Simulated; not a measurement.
A nudged elastic band was laid between two geometries of BBrF2 + H4Si (9 atoms, charge 0, multiplicity 1).

Computed with an electronic-structure code, RKS B3LYP-D4/def2-SVP.

| Quantity | Value |
| --- | --- |
| movable images | 7 |
| climbing image | yes |
| spring | 5.0 eV/Å² |
| optimiser | quadratic models (default) |
| start path | through a guess of the saddle point |
| force threshold | 0.05 eV/Å |
| iteration limit | 56 |
| end points | relaxed |

Initial state:

```xyz
9
Properties=species:S:1:pos:R:3
B -1.499 -0.797 -1.086
Br -0.901 -0.769 -2.901
F -1.655 -1.933 -0.449
F -1.778 0.327 -0.460
H 1.068 -0.440 -0.044
Si 1.164 0.640 0.983
H 2.540 0.635 1.557
H 0.169 0.381 2.060
H 0.891 1.955 0.339
```

Final state:

```xyz
9
Properties=species:S:1:pos:R:3
B -1.174 -0.319 0.164
Br 0.599 -0.391 -2.646
F -1.212 -1.644 0.155
F -2.232 0.301 -0.335
H 1.306 -1.462 -2.018
Si 0.385 0.692 0.998
H 1.641 -0.102 0.869
H 0.120 0.900 2.456
H 0.567 2.025 0.357
```

(1) What changes between the two ends?

(2) Give the energies along the band, and the barrier.

(3) What is the geometry of the highest image?

## Answers

(1) Bonds broken: B1–Br2, H5–Si6. Bonds formed: B1–Si6, Br2–H5. BBrF2 + H4Si becomes BF2H3Si + BrH.

(2) It converged. The highest image is number 4 of 0 to 8, 182.5 kJ/mol above the first end and 97.2 kJ/mol above the last; the last end lies 85.3 kJ/mol above the first. Neighbouring images differ by up to 1.4 eV, so the band resolves the path poorly. A vibrational analysis at the climbing image gives one clearly imaginary mode, 767i cm⁻¹: a first-order saddle point. The orbitals stay closed-shell, which can raise the energy where a bond breaks towards radicals; this wasn't checked here.

```json
{"image": "0", "path coordinate (Å)": "0.00", "energy (kJ/mol)": "0.0", "B1–Br2 (Å)": "1.91", "H5–Si6 (Å)": "1.49", "B1–Si6 (Å)": "3.67"}
{"image": "1", "path coordinate (Å)": "0.87", "energy (kJ/mol)": "0.8", "B1–Br2 (Å)": "1.91", "H5–Si6 (Å)": "1.49", "B1–Si6 (Å)": "3.63"}
{"image": "2", "path coordinate (Å)": "1.75", "energy (kJ/mol)": "6.7", "B1–Br2 (Å)": "1.92", "H5–Si6 (Å)": "1.49", "B1–Si6 (Å)": "3.34"}
{"image": "3", "path coordinate (Å)": "2.62", "energy (kJ/mol)": "47.4", "B1–Br2 (Å)": "1.99", "H5–Si6 (Å)": "1.51", "B1–Si6 (Å)": "2.76"}
{"image": "4", "path coordinate (Å)": "3.49", "energy (kJ/mol)": "182.5", "B1–Br2 (Å)": "2.46", "H5–Si6 (Å)": "1.91", "B1–Si6 (Å)": "2.20"}
{"image": "5", "path coordinate (Å)": "4.26", "energy (kJ/mol)": "117.2", "B1–Br2 (Å)": "3.08", "H5–Si6 (Å)": "2.43", "B1–Si6 (Å)": "2.05"}
{"image": "6", "path coordinate (Å)": "5.03", "energy (kJ/mol)": "95.6", "B1–Br2 (Å)": "3.35", "H5–Si6 (Å)": "2.87", "B1–Si6 (Å)": "2.04"}
{"image": "7", "path coordinate (Å)": "5.81", "energy (kJ/mol)": "86.7", "B1–Br2 (Å)": "3.31", "H5–Si6 (Å)": "3.38", "B1–Si6 (Å)": "2.04"}
{"image": "8", "path coordinate (Å)": "6.58", "energy (kJ/mol)": "85.3", "B1–Br2 (Å)": "3.32", "H5–Si6 (Å)": "3.82", "B1–Si6 (Å)": "2.04"}
```

(3) 
```xyz
9
Properties=species:S:1:pos:R:3:forces:R:3
B -0.895 -0.497 -0.298 0.00 0.00 0.00
Br 0.008 -0.633 -2.579 0.00 0.00 0.00
F -1.007 -1.754 0.114 0.00 0.00 0.00
F -1.968 0.280 -0.389 0.00 0.00 0.00
H 0.266 -0.106 -0.941 0.00 0.00 0.00
Si 0.708 0.532 0.800 0.00 0.00 0.00
H 1.965 -0.255 0.863 0.00 0.00 0.00
H -0.014 0.513 2.104 0.00 0.00 0.00
H 0.937 1.920 0.325 0.00 0.00 0.00
```

Run time: 12 min on 2 threads of Arm Neoverse V1, on a shared host, peak memory 0.28 GiB.
